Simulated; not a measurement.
The silver ion Ag2+, 45 electrons, occupied as [Kr] 4d9 (the NIST ground configuration). Method: Dirac Kohn-Sham, PBE, spin-unpolarised, spherical densities, finite nucleus; open shells fill j = l - 1/2 first; Fermi nuclear charge, rms radius 4.5454 fm; computed with a radial shooting solver on a logarithmic mesh with Libxc functionals.

Unscreened Slater integrals over Kohn-Sham orbitals (eV). Large and small components are both included.

integral          value
F0(4d5/2,4d5/2)  18.781
F2(4d5/2,4d5/2)  9.3128
F4(4d5/2,4d5/2)  6.0719
F0(4d5/2,4d3/2)  18.898
F2(4d5/2,4d3/2)  9.3715
G2(4d5/2,4d3/2)  9.3665
G4(4d5/2,4d3/2)  6.1085
F0(4d5/2,4p3/2)  21.075
F2(4d5/2,4p3/2)  10.360
G1(4d5/2,4p3/2)  13.042
G3(4d5/2,4p3/2)  7.9609
F0(4d5/2,4p1/2)  21.311
G3(4d5/2,4p1/2)  7.8870
F0(4d3/2,4d3/2)  19.017
F2(4d3/2,4d3/2)  9.4331
F0(4d3/2,4p3/2)  21.238
F2(4d3/2,4p3/2)  10.479
G1(4d3/2,4p3/2)  13.225
G3(4d3/2,4p3/2)  8.0765
F0(4d3/2,4p1/2)  21.481
G1(4d3/2,4p1/2)  13.139
F0(4p3/2,4p3/2)  24.369
F2(4p3/2,4p3/2)  12.765
F0(4p3/2,4p1/2)  24.738
G2(4p3/2,4p1/2)  12.919
F0(4p1/2,4p1/2)  25.128

Time and hardware: the calculation behind this needed 0.1 s (wall time) on one thread (processor not recorded).
